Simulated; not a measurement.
Mn8+, configuration [Ne] 3s2 3p5. Calculated with a radial shooting solver on a logarithmic mesh with Libxc functionals: Dirac Kohn-Sham, PBE, spin-unpolarised, spherical densities, point nucleus; open shells are shared between the two j in proportion to 2j + 1.

Radial electron density D(r) = 4 pi r^2 rho(r):

r (bohr),D(r) (e/bohr)
0.002842,1.030
0.003179,1.262
0.003556,1.544
0.003977,1.884
0.004485,2.325
0.005016,2.822
0.00561,3.415
0.006275,4.117
0.007075,5.008
0.007914,5.986
0.008852,7.119
0.009901,8.420
0.01116,10.01
0.01249,11.68
0.01397,13.52
0.01562,15.52
0.01761,17.81
0.0197,20.01
0.02204,22.23
0.02465,24.36
0.02757,26.32
0.03108,28.09
0.03477,29.31
0.03889,30.03
0.04349,30.18
0.04904,29.69
0.05485,28.69
0.06135,27.33
0.06862,25.83
0.07737,24.39
0.08654,23.53
0.0968,23.41
0.1083,24.17
0.1221,25.92
0.1365,28.17
0.1527,30.54
0.1708,32.44
0.1926,33.27
0.2154,32.45
0.241,29.94
0.2695,26.01
0.3015,21.26
0.3399,16.23
0.3802,12.46
0.4252,10.15
0.4756,9.392
0.5363,9.876
0.5998,10.76
0.6709,11.29
0.7504,10.94
0.8461,9.470
0.9464,7.395
1.059,5.142
1.184,3.162
1.335,1.626
1.493,0.7553
1.67,0.3004
1.868,0.1005
2.106,0.02509
2.356,0.005505
2.635,0.0009535

D(r) has 3 maxima, at r = 0.0421, 0.193, 0.682 bohr, and minima at 0.0930, 0.479 bohr, inside which lie 2.12, 10.40 electrons.

Timing: the run behind this took 0.06 s of wall time on one thread (processor not recorded).
